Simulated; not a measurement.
Relaxation of CH₇BClN (11 atoms, charge 0, multiplicity 1), to a largest force component of 0.03 eV/Å in at most 50 steps.

Computed with RKS PBE0-D4/cc-pVDZ.

```xyz
11
Properties=species:S:1:pos:R:3
B 0.007 -0.219 -0.008
H -0.076 -0.501 1.152
C 1.360 -0.004 -0.750
H 1.682 -1.010 -1.088
H 1.276 0.614 -1.655
H 2.164 0.380 -0.103
Cl -1.500 -0.308 -0.939
N -0.274 2.250 1.167
H -1.049 2.223 0.505
H 0.579 2.376 0.622
H -0.219 1.307 1.596
```

Q: Where does it end, and by what steps?

A: The forces met the threshold. The force dipped under the threshold on the way, but the program's further checks kept it going. After 28 steps the energy has fallen by 0.048 eV; H11 moved furthest, 0.46 Å.

```csv
step,energy less start (eV),largest force component (eV/Å),accepted
0,0.0000,0.808,yes
1,-0.0280,0.606,yes
2,-0.0176,0.822,no
3,-0.0386,0.252,yes
4,-0.0413,0.393,yes
5,-0.0421,0.206,yes
6,-0.0446,0.103,yes
7,-0.0451,0.077,yes
8,-0.0454,0.044,yes
9,-0.0457,0.046,yes
10,-0.0458,0.062,yes
11,-0.0461,0.042,yes
12,-0.0460,0.032,no
13,-0.0462,0.006,yes
14,-0.0464,0.035,yes
15,-0.0465,0.048,yes
16,-0.0467,0.070,yes
17,-0.0469,0.045,yes
18,-0.0460,0.173,no
19,-0.0469,0.051,no
20,-0.0471,0.003,yes
21,-0.0473,0.030,yes
22,-0.0473,0.067,yes
23,-0.0475,0.036,yes
24,-0.0477,0.020,yes
25,-0.0475,0.141,no
26,-0.0478,0.041,yes
27,-0.0452,0.286,no
28,-0.0479,0.019,yes
```

```xyz
11
Properties=species:S:1:pos:R:3
B -0.023 -0.233 -0.055
H -0.183 -0.658 1.061
C 1.376 -0.006 -0.701
H 1.701 -1.001 -1.066
H 1.367 0.661 -1.576
H 2.141 0.320 0.019
Cl -1.484 -0.171 -1.065
N -0.256 2.295 1.097
H -1.165 1.964 0.781
H 0.351 2.346 0.282
H 0.125 1.591 1.726
```

Whether the end is a true minimum wasn't checked by a vibrational analysis.

Run time: 36 s on 2 threads of AMD EPYC 9R45 96-Core Processor (Zen 5) (shared host), peak memory 0.21 GiB.
